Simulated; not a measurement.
Reactions of CH$_{7}$BO$_{3}$Si (`COB(O)O[SiH3]`).

Computed with an electronic-structure code on PBE0-D4/def2-TZVP structures; ΔE is electronic, products minus reactants. CBS: MP2 limit from def2 TZ/QZ plus the TZ coupled-cluster correction, frozen cores. This one scheme is used for every species. Double bonds are as drawn, so ΔE can hold a change between cis and trans. Open shells (•) are unrestricted, without spin–orbit coupling. For Ge outer-core shells are correlated without core-valence functions, which leaves a few kJ/mol of doubt a bond. Scalar relativity is left out up to krypton. One conformer a species, not always the lowest.

Order these by ΔE at CCSD(T)/CBS, lowest first. (Best estimate.)
A. `COB(O)O[SiH3]` + NH₃ → `COB(N)O` + silanol
B. `COB(O)O[SiH3]` + `C[CH2][GeH3]` → `CCB(O)O[SiH3]` + `C[O][GeH3]`
C. `COB(O)O[SiH3]` → `O[B]O[SiH3]`• + `C[O]`•
D. `COB(O)O[SiH3]` + H–F → `COB(F)O[SiH3]` + H₂O
E. `COB(O)O[SiH3]` + H₂O → `OB(O)O[SiH3]` + CH₃OH
F. `COB(O)O[SiH3]` + `C/N=C\N` → `C/N=C/NC` + `OB(O)O[SiH3]`

F (-12.1 kcal/mol), D (-6.7 kcal/mol), E (-1.7 kcal/mol), A (+6.3 kcal/mol), B (+18.2 kcal/mol), C (+139.7 kcal/mol).

Largest T1 diagnostic: 0.019, for `C[O]`•.

Wall times of runs on species here: PBE0-D4/def2-TZVP vibrational analysis (14 runs), 0.8 s to 3.6 min each. They ran on 2 to 4 threads of various AMD EPYC, Arm Neoverse and Intel Xeon processors (where recorded). Some shared hosts; development build.
